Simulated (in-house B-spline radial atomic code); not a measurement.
How numerical settings move a run on Mt3+, [Rn] 5f14 6d5 7s1. Computed with an all-electron radial atomic-structure program (B-spline basis): Dirac-Hartree-Fock, average of configuration, Fermi nucleus of rms radius 6.01962 fm.

Command:
```bash
python run_scf.py task.json out
```
Settings of the sound reference run:
```
Z                109
electrons        106
configuration    [Rn] 5f14 6d5 7s1
hamiltonian      dirac
method           hf
spin_polarised   False
nucleus          fermi
rms_radius       6.01962
mass_number      277
atomic_mass      277.1535
speed_of_light   137.036
knot_spacing     0.22
spline_order     8
gauss_points     12
box_radius       16.22
max_iterations   70
damping          0.5
damped_steps     3
diis_vectors     10
tolerance        1e-08
start            Thomas-Fermi
```

Cost of the run: 2.9 s on 1 thread of Arm Neoverse N1 (shared host).

It converges in 10 iterations to -43923.623290 hartree, with 7s1/2 at -37.8229 eV. The other runs change the listed settings, some to values that make no sense; their results aren't properties of the atom or ion. Radii are in bohr (the nuclear one in fm), a minus after a letter asks for a j subshell, and «unchanged» means within 1e-8 hartree. The run stops when the residual is below 10 × tolerance × max(1, Z/10), or a noise floor if that is larger, and the energy moves by less than 1e-8 × √|E| hartree; so very loose and very tight tolerances often act alike.

| changed settings | outcome |
| --- | --- |
| knot_spacing = 0.55 | converged in 10 iterations, energy +1.30e+01 hartree from the reference, 7s1/2 level +8.9e-01 eV (the program warns: 5s1/2 reaches the box edge; 5p1/2 reaches the box edge) |
| box_radius = 4.87, max_iterations = 3, diis_vectors = 20 | not converged after 3 iterations, last residual 1.1e-01, last energy +7.45e-02 hartree from the reference |
| box_radius = 0.65, max_iterations = 50, damped_steps = 0 | converged in 6 iterations, energy +2.28e+03 hartree from the reference, 7s1/2 level +5.6e+03 eV (the program warns: 7s1/2 has a positive eigenvalue: unbound, held by the box; 5s1/2 has a positive eigenvalue: unbound, held by the box) |
| damping = 0.95 | converged in 10 iterations, energy unchanged, 7s1/2 level -9.7e-06 eV |
| max_iterations = 2 | not converged after 2 iterations, last residual 3.0e-01, last energy +5.12e-01 hartree from the reference |
| damping = 0.8 | converged in 10 iterations, energy unchanged, 7s1/2 level -4.2e-06 eV |
| knot_spacing = 0.4 | converged in 10 iterations, energy +9.42e-02 hartree from the reference, 7s1/2 level +7.3e-03 eV |
| box_radius = 32.44, first_knot = 0.00917, max_iterations = 75, diis_vectors = 0 | converged in 20 iterations, energy +9.08e+01 hartree from the reference, 7s1/2 level +1.2e-01 eV |
| spin_polarised = True | stopped with error: spin polarisation is not served with the Dirac Hamiltonian |
| knot_spacing = 0.3 | converged in 10 iterations, energy +6.32e-04 hartree from the reference, 7s1/2 level +6.4e-05 eV |
| knot_spacing = 0.15 | converged in 10 iterations, energy -7.51e-07 hartree from the reference |
| knot_spacing = 0.1 | converged in 9 iterations, energy +1.05e-06 hartree from the reference, 7s1/2 level +1.1e-05 eV |
| damping = 0.2 | converged in 9 iterations, energy unchanged, 7s1/2 level +2.9e-06 eV |
| max_iterations = 3 | not converged after 3 iterations, last residual 1.1e-01, last energy +6.53e-02 hartree from the reference |
| damping = 0 | converged in 9 iterations, energy unchanged, 7s1/2 level +9.9e-07 eV |
| max_iterations = 12 | converged in 10 iterations, energy unchanged |
| knot_spacing = 0.75 | converged in 10 iterations, energy +2.24e+02 hartree from the reference, 7s1/2 level +5.5e+00 eV (the program warns: 7s1/2 reaches the box edge; 3s1/2 reaches the box edge) |

Problem. What happens with electrons = 109, configuration = [Rn] 5f14 6d5 7s1 8s3, max_iterations = 100?

Solution. Stopped with error: shell 8s holds at most 2 electrons.

Problem. What happens with knot_spacing = 2?

Solution. Converged in 10 iterations, energy +1.02e+04 hartree from the reference, 7s1/2 level +2.2e+01 eV (the program warns: 7s1/2 reaches the box edge; 1s1/2 reaches the box edge).

Problem. What happens with electrons = 107, configuration = [Rn] 5f14 6d5 7s1 8s-1, max_iterations = 75?

Solution. Stopped with error: j subshells need the Dirac Hamiltonian and l > 0.

Problem. What happens with max_iterations = 8?

Solution. Not converged after 8 iterations, last residual 5.9e-05, last energy +6.70e-08 hartree from the reference.
